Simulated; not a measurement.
The aim was a calculation of bromotrifluoromethane (CBrF3), singlet, geometry from GFN2-xTB with PBE/def2-SVP.

Input for the program:
Input:
```yaml
crystal:
  periodic: [false, false, false]
  atoms:
    - {symbol: F, position_ang: [-1.25521109, -0.59016274, -1.10733380]}
    - {symbol: C, position_ang: [-0.81788382, 0.01960982, -0.02293889]}
    - {symbol: F, position_ang: [-1.31527921, -0.58708967, 1.03701563]}
    - {symbol: F, position_ang: [-1.24067541, 1.26863000, -0.03657222]}
    - {symbol: Br, position_ang: [1.12022270, -0.02685878, 0.03141848]}
basis:
  gaussian:
    orbitals: def2-SVP
hamiltonian:
  xc: pbe
magnetization: {spin_polarized: true, initial_magnetization: 2}
```

What the program printed (banner, timings and long lists left out):

```
Functional definition: PBE
947 factors; their error is unknown
mean field evaluation 1: about -79191.0462 eV, gradient 2.6e1 eV
mean field evaluation 2: about -79176.3290 eV, gradient 6.0e1 eV
mean field evaluation 4: about -79193.0370 eV, gradient 4.2e0 eV
mean field evaluation 8: about -79193.0179 eV, gradient 1.2e-1 eV
mean field evaluation 16: about -79193.0180 eV, gradient 6.1e-5 eV
mean field evaluation 32: about -79193.0183 eV, gradient 2.0e-1 eV
mean field evaluation 64: about -79193.0177 eV, gradient 1.6e-2 eV
mean field evaluation 96: about -79193.0180 eV, gradient 7.9e-3 eV
mean field -79193.01800836 eV, -2910.2897328518 hartree, gradient 4.3e-6 eV, S^2 2.002243; 7 other end points of the search recorded, 0 dependent functions left out
reference -79193.01802562 eV, -2910.2897334861 hartree; 35, 33 occupied and 53, 55 virtual orbitals, 947 factors
Total energy: -79193.01802562 eV, -2910.2897334861 hartree
```

Task: Why isn't this the intended calculation, and what should change?

Result: 2 unpaired electrons were typed, another state of the same parity. The run ends without an error, but with the wrong result: -2910.28973 Eh against -2910.51247 Eh for the correct input (139.8 kcal/mol). Signs: <S^2> 2.00 in place of 0.00. Mend: 0.
```diff
   xc: pbe
-magnetization: {spin_polarized: true, initial_magnetization: 2}
```
